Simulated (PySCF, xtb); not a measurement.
C4H6F2, SMILES F[C@H]1CC[C@@H]1F.

Harmonic wavenumbers (cm⁻¹) from xtb with GFN2-xTB at its own minimum, in rising order: 100, 287, 312, 419, 494, 628, 815, 850, 956, 1019, 1047, 1067, 1096, 1100, 1132, 1176, 1188, 1201, 1235, 1236, 1287, 1320, 1452, 1467, 2961, 2972, 3028, 3036, 3038, 3043.

Question: What does PBE0-D3(BJ)/def2-SVP (PySCF) give at its own minimum? (An estimate is asked for; the answer gives what the named calculation found.)

Answer: 162, 275, 342, 440, 530, 603, 803, 827, 940, 957, 1055, 1115, 1141, 1156, 1201, 1204, 1234, 1247, 1273, 1290, 1384, 1432, 1452, 1492, 3084, 3092, 3103, 3104, 3173, 3180. Paired by order, the mean absolute difference is 54 cm⁻¹ and the zero-point energies are 58.6 and 60.5 kcal/mol.
